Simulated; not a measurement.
Values are calculated unless marked as measured or tabulated.
Cl4+, configuration [Ne] 3s2 3p1.

Level of theory: non-relativistic Kohn-Sham, BLYP, spin-unpolarised, spherical densities, point nucleus (a radial shooting solver on a logarithmic mesh with Libxc functionals).

Energy parts (eV):
total: -12392.138
kinetic: 12379.673
electron-nucleus: -28665.083
Hartree: 4612.349
exchange-correlation: -719.077

Orbitals (lengths in bohr, moments of r in powers of bohr; r(90%) holds 90 % of the orbital's charge):
| orbital | occ. | eigenvalue (eV) | r(90%) |
|---|---|---|---|
| 1s | 2 | -2808.550 | 0.163 |
| 2s | 2 | -314.5348 | 0.696 |
| 2p | 6 | -255.6620 | 0.672 |
| 3s | 2 | -73.4252 | 2.00 |
| 3p | 1 | -59.4556 | 2.18 |

The highest occupied level is 3p at -59.456 eV. Virial ratio -V/T = 2.00101. The density falls to 0.001 e/bohr^3 at r = 2.83 bohr. Summed over all electrons, <r^2> = 8.339 bohr^2, which gives a Langevin (diamagnetic) susceptibility term of -6.6 x 10^-6 cm^3/mol. The electron density at the nucleus is 3236 e/bohr^3.

Cost: the calculation behind this needed 0.05 s of wall time on one thread (processor not recorded).
